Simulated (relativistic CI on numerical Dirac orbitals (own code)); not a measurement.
# Sensitivity of the levels of Rg VI to α and to the nuclear radius

Computed by Dirac-Coulomb-Breit CI, orbitals from a KLI potential per configuration, valence Slater integrals scaled by 0.85, P86 correlation energy added to each configuration, derivatives by finite differences, QED left out (own radial code, finite nucleus).

Configurations in the expansion (outside the closed core [Rn] 5f14): 6d⁵7s, 6d⁶, 6d⁴7s², 6d⁵7p, 6d⁵7d, 6d³7s²7p. Levels of other configurations are missing.

With x = (α/α₀)² − 1 an excitation energy changes as ω = ω₀ + qx; K = 2q/ω₀ is the relative enhancement. Terms are leading LS components, so labels can repeat. The field-shift factor is F = δν/δ⟨r²⟩ for the transition from the lowest level.

Lowest level 6d⁶ ⁵D4.

| Level | ω₀ (cm⁻¹) | q (cm⁻¹) | K | F (GHz/fm²) |
| --- | --- | --- | --- | --- |
| 6d⁶ ³P2 | 4830.1 | -9096 | -3.77 | 59.1 |
| 6d⁶ ³P0 | 13191.3 | -17680 | -2.68 | 161 |
| 6d⁶ ⁵D3 | 17659.4 | -9955 | -1.13 | 209 |
| 6d⁶ ⁵D1 | 20847.6 | 3468 | 0.333 | 135 |
| 6d⁶ ⁵D4 | 22474.6 | 9567 | 0.851 | 68 |
| 6d⁵7s ⁷S3 | 26389.3 | -155700 | -11.8 | 1160 |
| 6d⁶ ³G5 | 29505.9 | 13160 | 0.892 | 53.8 |
| 6d⁶ ³H6 | 31162.0 | 20230 | 1.3 | 4.79 |
| 6d⁶ ³G3 | 32588.2 | -42710 | -2.62 | 441 |
| 6d⁶ ³F2 | 32742.1 | -5322 | -0.325 | 166 |
| 6d⁶ ³D2 | 35588.9 | -63130 | -3.55 | 567 |
| 6d⁶ ³D1 | 39412.7 | -12860 | -0.653 | 270 |
| 6d⁶ ³P0 | 41271.3 | -10770 | -0.522 | 207 |
| 6d⁶ ³G4 | 42723.2 | 1267 | 0.0593 | 165 |
| 6d⁶ ³P2 | 42753.8 | -40500 | -1.89 | 506 |
| 6d⁶ ³F3 | 43336.9 | -47870 | -2.21 | 486 |
| 6d⁶ ⁵D0 | 43906.8 | 5347 | 0.244 | 249 |
| 6d⁶ ³D2 | 48770.9 | -76320 | -3.13 | 657 |
| 6d⁶ ³H4 | 50445.8 | 13020 | 0.516 | 203 |
| 6d⁶ ³D3 | 50817.1 | -99870 | -3.93 | 1140 |
| 6d⁶ ¹F3 | 51362.3 | -55460 | -2.16 | 306 |
| 6d⁶ ³H5 | 54000.8 | 20420 | 0.756 | 165 |
| 6d⁶ ³G3 | 54558.5 | -6133 | -0.225 | 338 |

At this charge configurations can still be misplaced by up to about 7 % of their energy. Levels and lines within the n = 5 or 6 shells can be off by up to 10 % or somewhat more, and those that change n by about 2 %, since core polarisation is missing.
